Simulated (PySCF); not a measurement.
(H2In-mu-NCS)2, C2H4In2N2S2.
Geometry (PBE0-D3(BJ)/def2-SVP, Å), atoms numbered from 1 in this order:
```
atom  x, y, z in Å
In1    0.5420    0.9444   -1.3649
H2    -0.6843    2.0322   -1.8479
H3     2.1288    0.4997   -1.8179
N4     0.5508    1.0025    0.9064
C5     0.9890    1.8293    1.6747
S6     1.5552    2.9027    2.6761
In7   -0.5169   -0.9567    1.3663
H8     0.7104   -2.0431    1.8495
H9    -2.1024   -0.5062    1.8170
N10   -0.5226   -1.0143   -0.9056
C11   -0.9751   -1.8460   -1.6603
S12   -1.5594   -2.9275   -2.6426
```

Computed with PySCF, PBE0-D3(BJ)/def2-SVP geometry optimisation, gas phase, def2 core potentials past Kr.

Which atoms are bound to In1, and at what distances?

4 atoms: H2 1.709 Å, H3 1.709 Å, N4 2.272 Å, N10 2.276 Å. The nearest atom not counted as bound is C11, at 3.19 Å (others tie with it).

List the angles at In1.

```csv
angle,degrees,distance of the outer atoms (Å)
H2–In1–H3,139.2,3.20
H2–In1–N10,105.6,3.19
H2–In1–N4,105.6,3.19
H3–In1–N4,105.5,3.19
H3–In1–N10,105.3,3.19
N4–In1–N10,79.8,2.92
```

Describe the arrangement about In1 in numbers.

Angles from 79.8° to 139.2°; τ4 = (360° − α − β)/141° = 0.82 with α and β the two widest (0 for a square, 1 for a tetrahedron).

What are the other bond lengths?

N4–C5, N10–C11 1.211 Å; C5–S6, C11–S12 1.573 Å.

Give some angles away from the centre.

In1–N4–C5 130.8°, In1–N4–In7 100.3°, C5–N4–In7 129.0°, N4–C5–S6 179.8°.

What are the rotational constants (commonest isotopes, rigid rotor)?

A = 689.4, B = 363.2, C = 240.2 MHz: an asymmetric top.

Charge 0, singlet. Not checked by PBE0-D3(BJ)/def2-SVP frequencies.

Time: 6.6 min; peak memory 0.75 GiB. Hardware: one thread of an Arm Neoverse V1, shared host with 32 logical CPUs at a one-minute load of 16. That covers the optimisation of the geometry.

One conformer stands for the species.
